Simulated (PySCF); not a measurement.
**Partial charges of (1E)-1-bromo-2-[(2-methoxyethyl)selanyl]hex-1-ene**

(1E)-1-bromo-2-[(2-methoxyethyl)selanyl]hex-1-ene, C9H17BrOSe.
Geometry (PBE0-D3(BJ)/def2-SVP, Å), atoms numbered from 1 in this order:
```xyz
29
C9H17BrOSe angstrom
C     -4.2735    0.2417   -1.4710
C     -3.2735    0.9377   -0.5618
C     -2.3085   -0.0260    0.1130
C     -1.3106    0.6751    1.0335
C     -0.3365   -0.2679    1.6674
C     -0.3976   -0.7297    2.9225
Br    -1.7822   -0.3000    4.1318
Se     1.0347   -1.0361    0.5691
C      1.9016    0.6364    0.0132
C      3.3560    0.3663   -0.2809
O      3.4295   -0.6338   -1.2513
C      4.7295   -1.0422   -1.5438
H     -4.9570    0.9601   -1.9489
H     -3.7626   -0.3164   -2.2719
H     -4.8886   -0.4790   -0.9087
H     -3.8116    1.5148    0.2109
H     -2.6970    1.6799   -1.1425
H     -1.7529   -0.5983   -0.6499
H     -2.8734   -0.7684    0.7032
H     -1.8534    1.2139    1.8271
H     -0.7572    1.4360    0.4567
H      0.3393   -1.4139    3.3458
H      1.8034    1.3618    0.8323
H      1.3971    1.0229   -0.8839
H      3.8792    0.0522    0.6460
H      3.8446    1.2999   -0.6343
H      5.3440   -0.2115   -1.9438
H      5.2449   -1.4496   -0.6518
H      4.6717   -1.8315   -2.3058
```

Density: PBE0/pcSseg-1 (PySCF); schemes: Mulliken, IAO, Hirshfeld and ESP-fitted. One conformer (not necessarily the lowest) at the PBE0-D3(BJ)/def2-SVP geometry, without solvent, vibrations or thermal averaging. The calculation is non-relativistic, for selenium and bromine too.

Question: Atoms with like bonding are taken together and averaged. Do the Mulliken, IAO, Hirshfeld and ESP-fitted schemes agree on where the charge is lowest?

Answer: The schemes don't all agree: Mulliken O11 (-0.509); IAO C1 (-0.407); Hirshfeld O11 (-0.136); ESP-fitted C9 (-0.565).

Question: For which atoms does the sign change between the 4 schemes (beyond +0.03 e in one, beyond −0.03 e in another)?

Answer: C2, C3, C5, Se8, C10 and H18/H19.

Question: Give the atomic charges in each scheme.

Answer: In e; atoms taken as equivalent share a row and are averaged (×n: the atom named and its like, n in all):

| atom | environment | Mulliken | IAO | Hirshfeld | ESP-fitted |
| --- | --- | --- | --- | --- | --- |
| C1 | methyl carbon | -0.266 | -0.407 | -0.113 | -0.427 |
| C2 | chain CH2 carbon | -0.284 | -0.241 | -0.062 | +0.154 |
| C3 | chain CH2 carbon | -0.237 | -0.241 | -0.069 | +0.284 |
| C4 | allylic carbon | -0.088 | -0.256 | -0.079 | -0.431 |
| C5 | fully substituted alkene carbon | -0.361 | -0.128 | -0.030 | +0.369 |
| C6 | alkene CH carbon | -0.002 | -0.244 | -0.070 | -0.436 |
| Br7 | vinyl bromine | -0.120 | +0.004 | -0.014 | -0.020 |
| Se8 | selenium bonded to 2 C | +0.043 | +0.188 | +0.080 | -0.124 |
| C9 | sp3 carbon bound to selenium | -0.313 | -0.368 | -0.090 | -0.565 |
| C10 | sp3 carbon bound to oxygen | +0.079 | -0.037 | -0.002 | +0.201 |
| O11 | ether oxygen | -0.509 | -0.385 | -0.136 | -0.210 |
| C12 | methoxy carbon | -0.036 | -0.194 | -0.037 | -0.173 |
| H13/H14/H15 | methyl hydrogen | +0.114 | +0.135 | +0.039 | +0.101 |
| H16/H17 | methylene hydrogen | +0.115 | +0.124 | +0.035 | -0.018 |
| H18/H19 | methylene hydrogen | +0.129 | +0.132 | +0.027 | -0.052 |
| H20/H21 | methylene hydrogen | +0.136 | +0.139 | +0.032 | +0.099 |
| H22 | vinylic hydrogen | +0.141 | +0.175 | +0.045 | +0.221 |
| H23/H24 | methylene hydrogen | +0.161 | +0.154 | +0.042 | +0.214 |
| H25/H26 | methylene hydrogen | +0.109 | +0.118 | +0.032 | +0.044 |
| H27/H28/H29 | methyl hydrogen | +0.104 | +0.132 | +0.041 | +0.094 |

Mean size of the charges over all atoms: ESP-fitted 0.174 e, IAO 0.172 e, Mulliken 0.153 e, Hirshfeld 0.048 e. Each set sums to the total charge, 0, to within 0.001 e. The ESP scheme fits charges at the nuclei, held to the total charge, to the electrostatic potential on points at 1.4 to 2.0 times the van der Waals radii. The Hirshfeld scheme weights the molecular density at each point by an atom's share of the summed free-atom densities.

Some averages cover members that differ in this geometry: H27/H28/H29, ESP-fitted +0.066 to +0.124; H18/H19, ESP-fitted -0.073 to -0.032; H27/H28/H29, IAO +0.117 to +0.158; H27/H28/H29, Mulliken +0.089 to +0.128 e.

Question: How closely do the schemes follow one another over all atoms?

Answer: Correlation coefficient and root-mean-square difference: IAO with Hirshfeld 0.98, 0.140 e; Mulliken with IAO 0.88, 0.095 e; Mulliken with Hirshfeld 0.87, 0.139 e; IAO with ESP-fitted 0.58, 0.196 e; Hirshfeld with ESP-fitted 0.56, 0.200 e; Mulliken with ESP-fitted 0.33, 0.241 e.

Question: How many electrons does the ESP-fitted scheme count on C2?

Answer: Z − q = 6 − (+0.154) = 5.846.

Question: Sum the charges by element, for elements with more than one atom.

Answer: 
```json
{"element": "C", "atoms": "9", "Mulliken": "-1.509", "IAO": "-2.115", "Hirshfeld": "-0.552", "ESP-fitted": "-1.025"}
{"element": "H", "atoms": "17", "Mulliken": "+2.094", "IAO": "+2.308", "Hirshfeld": "+0.622", "ESP-fitted": "+1.379"}
```

Time and hardware: the PBE0/pcSseg-1 NMR shielding run behind this (29 atoms in its input) needed 2.7 min (wall time) on one thread of Arm Neoverse V2, with a peak memory of 2.2 GiB. The host was shared, so the time is rough.
